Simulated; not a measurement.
Reaction (ligand exchange at the Sn–N bond): `C[S][Sn][NH2]` + CH₃SH → `C[S][Sn][S]C` + NH₃

Isolated molecules relaxed with PBE0-D4/def2-TZVP; ΔE leaves out vibrations. CBS: MP2 limit from def2 TZ/QZ plus the TZ coupled-cluster correction, frozen cores. This one scheme is used for every species. DFT in def2-TZVPP. Elements past krypton have def2 core potentials. For Sn outer-core shells are correlated without core-valence functions, which leaves a few kJ/mol of doubt a bond. Each species was taken in one conformer, which may not be the lowest.

| species | ωB97X-V energy (Eh) |
| --- | --- |
| `C[S][Sn][NH2]` | -708.35198 |
| CH₃SH | -438.65543 |
| `C[S][Sn][S]C` | -1090.46017 |
| NH₃ | -56.56247 |

Problem. Work out ΔE.

Solution. ΔE = (-1090.46017) + (-56.56247) − (-708.35198) − (-438.65543) = -0.01523 Eh = -0.41 eV. CCSD(T)/CBS gives -0.51 eV.

Largest T1 diagnostic among the species: 0.016.

Leaving LDA and LC-ωPBE aside and taking each functional with its dispersion term where it has one, the values, not all of them listed here, spread over 0.17 eV, from revPBE-D4 to ωB97X-V. In def2-TZVPP, CCSD(T) changes the Hartree–Fock value by −0.12 eV (the triples alone add −0.04 eV) and MP2 changes it by −0.16 eV.

Wall times of runs on species here: PBE0-D4/def2-TZVP vibrational analysis (4 runs), 7.5 s to 2.8 min each. They ran on 2 to 4 threads of various AMD EPYC, Arm Neoverse and Intel Xeon processors, plus one NVIDIA H100 GPU for one of the runs. Shared hosts and GPUs; development build.
